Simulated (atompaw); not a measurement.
# Mn (Z = 25) PAW (atompaw): all-electron and pseudo phase curves

atompaw 4.2.0.5 input, output lines left out:

```
Mn 25
GGA-PBE scalarrelativistic loggrid 1500 logderivrange -9 5 351
4 4 3 0 0 0
4 0 1.5
4 1 0
3 2 5
0 0 0
c
c
v
v
c
v
v
v
2
2.00 1.55 1.95 2.00
n
n
y
-0.5
n
custom rrkj gramschmidtortho besselshape
bessel
1.50
1.40
0.95
2.00
2.00
2.00
```

The phase is arctan(r·u′/u) with u = r·R(r), unwrapped; energies in Ry, scanned from -9 to 5 Ry. A pole is an energy at which the radial function vanishes at the test radius. The pseudo phase is shifted by a multiple of π to meet the all-electron one at the reference energy, and phase errors are pseudo minus all-electron; the curves can meet again beyond the range given. Levels narrower than the energy grid can be missing from the lists of poles.

```tsv
channel	radius (bohr)	reference energy (Ry)	poles, all-electron	poles, pseudo	unbroken range about the reference energy with phases within 0.05 rad	phase error 1 Ry above the reference energy (rad)
s	2.00	-0.62	-6.51, 4.78	-6.51, 4.83	the whole range	+0.001
p	2.00	-0.30	-4.14	-4.14	the whole range	-0.007
d	2.00	-0.78	-0.32	-0.32	below 2.5	+0.000
```

Phases in the s channel:

```csv
E (Ry),all-electron,pseudo
-9.00,1.377,1.377
-8.76,1.372,1.372
-8.52,1.367,1.367
-8.28,1.361,1.361
-8.04,1.354,1.354
-7.80,1.345,1.345
-7.56,1.332,1.332
-7.32,1.313,1.313
-7.08,1.275,1.275
-6.84,1.139,1.139
-6.60,-1.355,-1.355
-6.36,-1.677,-1.676
-6.12,-1.730,-1.730
-5.88,-1.755,-1.755
-5.64,-1.772,-1.772
-5.40,-1.785,-1.784
-5.16,-1.796,-1.796
-4.92,-1.807,-1.807
-4.68,-1.817,-1.817
-4.44,-1.828,-1.828
-4.20,-1.840,-1.840
-3.96,-1.852,-1.852
-3.72,-1.865,-1.865
-3.48,-1.880,-1.880
-3.24,-1.896,-1.896
-3.00,-1.914,-1.914
-2.76,-1.935,-1.935
-2.52,-1.958,-1.958
-2.28,-1.986,-1.986
-2.04,-2.019,-2.019
-1.80,-2.058,-2.058
-1.56,-2.107,-2.107
-1.32,-2.168,-2.168
-1.08,-2.246,-2.246
-0.84,-2.349,-2.349
-0.60,-2.487,-2.487
-0.36,-2.673,-2.673
-0.12,-2.919,-2.919
0.12,-3.215,-3.214
0.36,-3.519,-3.518
0.60,-3.783,-3.782
0.84,-3.987,-3.986
1.08,-4.139,-4.138
1.32,-4.252,-4.250
1.56,-4.337,-4.336
1.80,-4.403,-4.402
2.04,-4.456,-4.454
2.28,-4.499,-4.497
2.52,-4.534,-4.532
2.76,-4.564,-4.562
3.00,-4.590,-4.588
3.24,-4.612,-4.610
3.48,-4.632,-4.630
3.72,-4.650,-4.648
3.96,-4.666,-4.664
4.20,-4.681,-4.679
4.44,-4.694,-4.692
4.68,-4.707,-4.705
4.92,-4.719,-4.717
```

Run time: the atompaw run behind this took 1.9 s on one thread (processor not recorded).
